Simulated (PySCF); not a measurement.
Molfile (atoms numbered from 1):
```
C4F6O3
     RDKit          3D

 13 12  0  0  0  0  0  0  0  0999 V2000
   -1.2324   -1.7571   -0.6402 O   0  0  0  0  0  0  0  0  0  0  0  0
   -1.1523   -0.6513   -0.2341 C   0  0  0  0  0  0  0  0  0  0  0  0
   -0.0016    0.0363    0.0314 O   0  0  0  0  0  0  0  0  0  0  0  0
    1.1961   -0.3142   -0.5243 C   0  0  0  0  0  0  0  0  0  0  0  0
    1.3569   -0.9569   -1.5018 O   0  0  0  0  0  0  0  0  0  0  0  0
    2.3220    0.3174    0.3160 C   0  0  0  0  0  0  0  0  0  0  0  0
    2.2061    1.6401    0.3067 F   0  0  0  0  0  0  0  0  0  0  0  0
    3.4932   -0.0204   -0.1821 F   0  0  0  0  0  0  0  0  0  0  0  0
    2.2404   -0.1102    1.5703 F   0  0  0  0  0  0  0  0  0  0  0  0
   -2.3469    0.2495    0.1324 C   0  0  0  0  0  0  0  0  0  0  0  0
   -2.2890    0.5851    1.4154 F   0  0  0  0  0  0  0  0  0  0  0  0
   -2.3127    1.3570   -0.6001 F   0  0  0  0  0  0  0  0  0  0  0  0
   -3.4728   -0.3920   -0.0992 F   0  0  0  0  0  0  0  0  0  0  0  0
  1  2  2  0
  2  3  1  0
  3  4  1  0
  4  5  2  0
  4  6  1  0
  6  7  1  0
  6  8  1  0
  6  9  1  0
  2 10  1  0
 10 11  1  0
 10 12  1  0
 10 13  1  0
M  END
```

Geometry: PBE0-D3(BJ)/def2-SVP; GIAO shifts from PySCF 2.14, gas phase, non-relativistic, averaged over equivalent atoms.

At PBE0/pcSseg-1 (221 basis functions):
```json
{"atoms": "O1/O5", "δ (ppm)": "491.7"}
{"atoms": "O3", "δ (ppm)": "288.7"}
{"atoms": "C2/C4", "δ (ppm)": "156.4"}
{"atoms": "C6/C10", "δ (ppm)": "118.3"}
{"atoms": "F7/F8/F9/F11/F12/F13", "δ (ppm)": "-87.8"}
```

References, each an isolated molecule treated in the same way: $^{17}$O (σref 334.56) vs H2O; TMS for $^{13}$C (σref 184.41); $^{19}$F (σref 177.25) against CFCl3.

Predict the values at B3LYP/pcSseg-2 on the same geometry.

Results:


| atoms | δ at B3LYP/pcSseg-2 | change |
| --- | --- | --- |
| O1/O5 | 486.3 | -5.4 |
| O3 | 284.6 | -4.1 |
| C2/C4 | 161.2 | +4.8 |
| C6/C10 | 124.2 | +5.9 |
| F7/F8/F9/F11/F12/F13 | -88.1 | -0.3 |

Shifts are taken against calculated references (same method and geometry level): H2O for $^{17}$O (325.85 ppm); $^{13}$C (179.19 ppm) against TMS; CFCl3 for $^{19}$F (169.74 ppm).

The largest change is at C6/C10 (CF3 carbon). Cost: 468 basis functions.

Unscaled 19F shifts against computed CFCl3 carry errors that often reach 10 to 50 ppm. Unscaled 17O shifts of doubly bonded oxygen tend to come out too high, by tens of ppm or more. Experimental scales use liquid or dissolved standards, which lie at an offset from isolated H2O (liquid H2O: subtract about 36 ppm).

Wall time of the runs with 13 atoms in the input: PBE0/pcSseg-1 NMR shielding, 23 s; B3LYP/pcSseg-2 NMR shielding, 92 s. They ran on 2 threads of Intel Xeon Platinum 8488C. This isn't a like-for-like benchmark. The hosts were shared with other jobs.
